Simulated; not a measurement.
Reactions of CH$_{3}$ClO$_{2}$Si, SMILES `O=C[SiH](O)Cl`.

Isolated molecules relaxed with PBE0-D4/def2-TZVP; ΔE leaves out vibrations. CCSD(T)/CBS adds triple-zeta CCSD(T) − MP2 to the extrapolated MP2 energy (def2 sets, frozen cores). This one scheme is used for every species. Functionals use def2-TZVPP. def2 core potentials past Kr. For Ge, Sn, Te outer-core shells are correlated without core-valence functions, which leaves a few kJ/mol of doubt a bond. Scalar relativity is left out up to krypton. Each species was taken in one conformer, which may not be the lowest.

| reaction | CCSD(T)/CBS(def2) (kJ/mol) |
| --- | --- |
| `O=C[SiH](O)Cl` + `C#C[SiH](Cl)Cl` → `O[SiH](Cl)C#C[SiH](Cl)Cl` + `C=O` | ? |
| `O=C[SiH](O)Cl` + H₂S → `O[SiH](S)Cl` + `C=O` | -77 |
| `O=C[SiH](O)Cl` + `BC(C)F` → `B[SiH](O)C=O` + `CC(F)Cl` | 171 |
| `O=C[SiH](O)Cl` + BH₃ → `B[SiH](O)C=O` + HCl | 125 |
| `O=C[SiH](O)Cl` + `N[SiH](O)F` → `O[Si@H](F)N[Si@H](O)Cl` + `C=O` | ? |
| `O=C[SiH](O)Cl` + `CC(C)S` → `O[SiH](S)Cl` + `CC(C)C=O` | -119 |
| `O=C[SiH](O)Cl` + `CO[SiH](F)[SiH3]` → `O=C[SiH]([SiH3])Cl` + `CO[SiH](O)F` | ? |
| `O=C[SiH](O)Cl` + `FC(Cl)[TeH]` → `O[SiH](Cl)Cl` + `O=CC(F)[TeH]` | -182 |
| `O=C[SiH](O)Cl` + `[SnH4]` → `O=C[SiH](O)[SnH3]` + HCl | 95 |
| `O=C[SiH](O)Cl` + `[NH2][GeH2][OH]` → `[OH][GeH2][NH][SiH](O)Cl` + `C=O` | -112 |

(1) Fill in the missing values. (An estimate is asked.)

Largest T1 diagnostic: 0.016, for `B[SiH](O)C=O`.

Results:

(1) Computed: `O=C[SiH](O)Cl` + `C#C[SiH](Cl)Cl` → `O[SiH](Cl)C#C[SiH](Cl)Cl` + `C=O`: -52.1 kJ/mol; `O=C[SiH](O)Cl` + `N[SiH](O)F` → `O[Si@H](F)N[Si@H](O)Cl` + `C=O`: -98.0 kJ/mol; `O=C[SiH](O)Cl` + `CO[SiH](F)[SiH3]` → `O=C[SiH]([SiH3])Cl` + `CO[SiH](O)F`: -26.0 kJ/mol.

Wall-clock times of runs on species here (2 to 13 atoms): PBE0-D4/def2-TZVPP single point (25 runs), 0.2 to 8.5 s each on 2 to 4 threads, plus one NVIDIA H100 GPU for 3 of the runs; PBE0-D4/def2-TZVP vibrational analysis (19 runs), 1.5 s to 4.8 min each on 2 to 4 threads, plus one NVIDIA H100 GPU for one of the runs. They ran on various AMD EPYC, Arm Neoverse and Intel Xeon processors (where recorded). Some hosts and some GPUs were shared, so the times are rough. The program was a development build.
